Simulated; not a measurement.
Reactions of CH6FGaSi (`[CH3][Ga]([F])[SiH3]`).

Gas-phase electronic energies from the program, PBE0-D4/def2-TZVP geometries. CCSD(T)/CBS is the MP2 limit (def2-TZVPP, def2-QZVPP) plus CCSD(T) − MP2 in def2-TZVPP, frozen cores. Elements past krypton have def2 core potentials. For Ga, Sn outer-core shells are correlated without core-valence functions, which leaves a few kJ/mol of doubt a bond. Scalar relativity is left out up to krypton. One conformer a species, not always the lowest.

```json
{"reaction": "`[CH3][Ga]([F])[SiH3]` + `OB(O)F` → `COB(O)F` + `[F][GaH][SiH3]`", "CCSD(T)/CBS(def2) (kJ/mol)": "100"}
{"reaction": "`[CH3][Ga]([F])[SiH3]` + `FC[SiH](S)Cl` → `FC[SiH]([SiH3])Cl` + `[CH3][Ga]([F])[SH]`", "CCSD(T)/CBS(def2) (kJ/mol)": "-17"}
{"reaction": "`[CH3][Ga]([F])[SiH3]` + `CBBO` → `C[BH][Ga]([CH3])[F]` + `OB[SiH3]`", "CCSD(T)/CBS(def2) (kJ/mol)": "?"}
{"reaction": "`[CH3][Ga]([F])[SiH3]` + `OC(O)F` → `[F][GaH][SiH3]` + `CC(O)(O)F`", "CCSD(T)/CBS(def2) (kJ/mol)": "?"}
{"reaction": "`[CH3][Ga]([F])[SiH3]` + `N=C(F)F` → `FC(F)=N[SiH3]` + `[CH3][GaH][F]`", "CCSD(T)/CBS(def2) (kJ/mol)": "?"}
{"reaction": "`[CH3][Ga]([F])[SiH3]` + `OC(S)S` → `OC(S)S[SiH3]` + `[CH3][GaH][F]`", "CCSD(T)/CBS(def2) (kJ/mol)": "-38"}
{"reaction": "`[CH3][Ga]([F])[SiH3]` + `N=[CH][SnH3]` → `[CH3][GaH][F]` + `[SiH3]/N=[CH]\\[SnH3]`", "CCSD(T)/CBS(def2) (kJ/mol)": "-13"}
{"reaction": "`[CH3][Ga]([F])[SiH3]` + `C[SiH](O)S` → `C[SiH](S)O[SiH3]` + `[CH3][GaH][F]`", "CCSD(T)/CBS(def2) (kJ/mol)": "-82"}
{"reaction": "`[CH3][Ga]([F])[SiH3]` + `F[CH2][SnH2][SH]` → `[CH3][Ga]([SiH3])[SH]` + `F[CH2][SnH2][F]`", "CCSD(T)/CBS(def2) (kJ/mol)": "3"}
{"reaction": "`[CH3][Ga]([F])[SiH3]` + `C=CC(=O)O` → methacrylic acid + `[F][GaH][SiH3]`", "CCSD(T)/CBS(def2) (kJ/mol)": "32"}
```

(1) Fill in the missing values. (Best estimate.)

Largest T1 diagnostic: 0.015, for `C=CC(=O)O`.

## Answers

(1) The calculation gave: `[CH3][Ga]([F])[SiH3]` + `CBBO` → `C[BH][Ga]([CH3])[F]` + `OB[SiH3]`: +24.7 kJ/mol; `[CH3][Ga]([F])[SiH3]` + `OC(O)F` → `[F][GaH][SiH3]` + `CC(O)(O)F`: +13.7 kJ/mol; `[CH3][Ga]([F])[SiH3]` + `N=C(F)F` → `FC(F)=N[SiH3]` + `[CH3][GaH][F]`: -27.9 kJ/mol.

Wall times of runs on species here (5 to 13 atoms): PBE0-D4/def2-TZVPP single point (26 runs), 0.65 to 6.5 s each; MP2/def2-QZVPP single point (26 runs), 6 to 47 s each; PBE0-D4/def2-TZVP relaxation (26 runs), 5.5 s to 6.5 min each; CCSD(T)/def2-TZVPP single point (26 runs), 15 s to 6.6 min each; PBE0-D4/def2-TZVP vibrational analysis (18 runs), 27 s to 2.7 min each. They ran on 2 to 4 threads of various AMD EPYC, Arm Neoverse and Intel Xeon processors (where recorded). Some hosts were shared, and the program was a development build.
